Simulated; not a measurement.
A set of 12 reactions (redistribution), with CCSD(T)/CBS values in kJ/mol:

```tsv
reaction	ΔE
`[SiH3]N=C1CC1` + `BB1CO1` → `[SiH3]B1CO1` + `BN=C1CC1`	-75.4
`C=[CH][AlH][NH2]` + `[NH2][Al]([OH])[SiH2]Cl` → `C=[CH][AlH][SiH2]Cl` + `[NH2][Al]([NH2])[OH]`	16.0
`N[SiH](N)[GeH3]` + `BC(C)C=N` → `N=C[SiH](N)N` + `B[CH](C)[GeH3]`	-15.4
`C=C[B](C)[GaH][F]` + `O=CBCl` → `C=CB(C)BCl` + `O=[CH][GaH][F]`	20.7
`[F][Hf]([F])([Cl])[Cl]` + `N[SiH2]C(O)(F)F` → `[NH2][Hf]([F])([F])[Cl]` + `OC(F)(F)[SiH2]Cl`	52.0
`[NH2][AlH][SiH2][SiH2]Cl` + `F[SiH2]C[TeH]` → `[NH2][AlH][SiH2][TeH]` + `F[SiH2]C[SiH2]Cl`	-96.3
`FCBCl` + `C=C[Se]CO` → `C=CBCl` + `OC[Se]CF`	-32.1
`N[SiH2][GaH2]` + `CS[SiH2]BCl` → `CS[SiH2][SiH2]N` + `Cl[BH][GaH2]`	3.7
`N[SiH2][GaH2]` + `BN=C=N` → `N=C=N[SiH2][GaH2]` + `BN`	-63.9
`[SH][Sn]([SH])([SH])[Cl]` + `[SH][Hf]([SH])([SH])[SH]` → `[SH][Sn]([SH])([SH])[SH]` + `[SH][Hf]([SH])([SH])[Cl]`	-42.7
`ClB[TeH]` + `OCB[SiH3]` → `OCBBCl` + `[SiH3][TeH]`	-0.7
`N[SiH2][GaH2]` + `[CH3][Sc]([OH])[OH]` → `C[SiH2][GaH2]` + `[NH2][Sc]([OH])[OH]`	-78.5
```

Computed with an electronic-structure code on PBE0-D4/def2-TZVP structures; ΔE is electronic, products minus reactants. CBS: MP2 limit from def2 TZ/QZ plus the TZ coupled-cluster correction, frozen cores. This one scheme is used for every species. Functionals use def2-TZVPP. B3LYP here is the variant with VWN-RPA as its local correlation; programs differ in this. Elements past krypton have def2 core potentials. For Ga, Ge, Hf, Sc, Se, Sn, Te outer-core shells are correlated without core-valence functions, which leaves a few kJ/mol of doubt a bond. Scalar relativity is left out up to krypton. Each species was taken in one conformer, which may not be the lowest. Close contacts that the SMILES don't draw, and that count in the energies: B···O 1.69 Å in `OCBBCl`.

(1) Give the mean, mean absolute and largest difference (level minus CCSD(T)/CBS, kJ/mol) for: PBE-D4, r2SCAN-D4, PBE0-D4, B3LYP-D4, ωB97X-V, B2PLYP, PBE, PBE0, MP2/def2-TZVPP, CCSD(T)/def2-TZVPP, HF/def2-QZVPP, HF/CBS(def2), MP2/CBS(def2), CCSD/CBS(def2). (Best estimate.)

The largest T1 diagnostic in the set is 0.017, for `BN=C=N` (customary mark 0.02).

CCSD(T)/CBS is a level of theory with its own doubt, and the functionals carry their triple-zeta basis error, so these figures describe this set and don't rank the functionals.

Results:

(1) The program gave:
| level | mean | mean absolute | largest |
| --- | --- | --- | --- |
| PBE-D4 | -0.6 | 5.9 | -20.5 |
| r2SCAN-D4 | -0.6 | 3.4 | -9.1 |
| PBE0-D4 | -0.3 | 3.5 | -11.7 |
| B3LYP-D4 | 0.6 | 3.4 | 8.2 |
| ωB97X-V | 0.4 | 2.3 | 9.2 |
| B2PLYP | -0.1 | 2.8 | 5.8 |
| PBE | -0.4 | 6.2 | -22.5 |
| PBE0 | -0.2 | 4.0 | -13.4 |
| MP2/def2-TZVPP | -2.0 | 2.6 | -7.5 |
| CCSD(T)/def2-TZVPP | -0.5 | 1.4 | -4.2 |
| HF/def2-QZVPP | 4.5 | 9.5 | 24.1 |
| HF/CBS(def2) | 4.5 | 9.6 | 24.2 |
| MP2/CBS(def2) | -1.5 | 2.3 | -9.2 |
| CCSD/CBS(def2) | 0.8 | 1.5 | 4.0 |

Wall times of runs on species here (5 to 14 atoms): PBE-D4/def2-TZVPP single point (46 runs), 0.7 to 8.5 s each on 2 to 4 threads, plus one NVIDIA H100 GPU for 4 of the runs; B3LYP-D4/def2-TZVPP single point (46 runs), 0.8 to 16 s each on 2 to 4 threads, plus one NVIDIA H100 GPU for 4 of the runs; wB97X-V/def2-TZVPP single point (46 runs), 1.8 to 21 s each on 2 to 4 threads, plus one NVIDIA H100 GPU for 4 of the runs; MP2/def2-QZVPP single point (44 runs), 6 to 79 s each on 2 to 4 threads, plus one NVIDIA H100 GPU for 5 of the runs; PBE0-D4/def2-TZVP relaxation (46 runs), 3.3 s to 4.2 min each on 2 to 4 threads, plus one NVIDIA H100 GPU for 5 of the runs; CCSD(T)/def2-TZVPP single point (46 runs), 2.1 s to 14 min each on 2 to 4 threads, plus one NVIDIA H100 GPU for 6 of the runs. They ran on various AMD EPYC, Arm Neoverse and Intel Xeon processors (where recorded). Some hosts and some GPUs were shared, and the program was a development build.
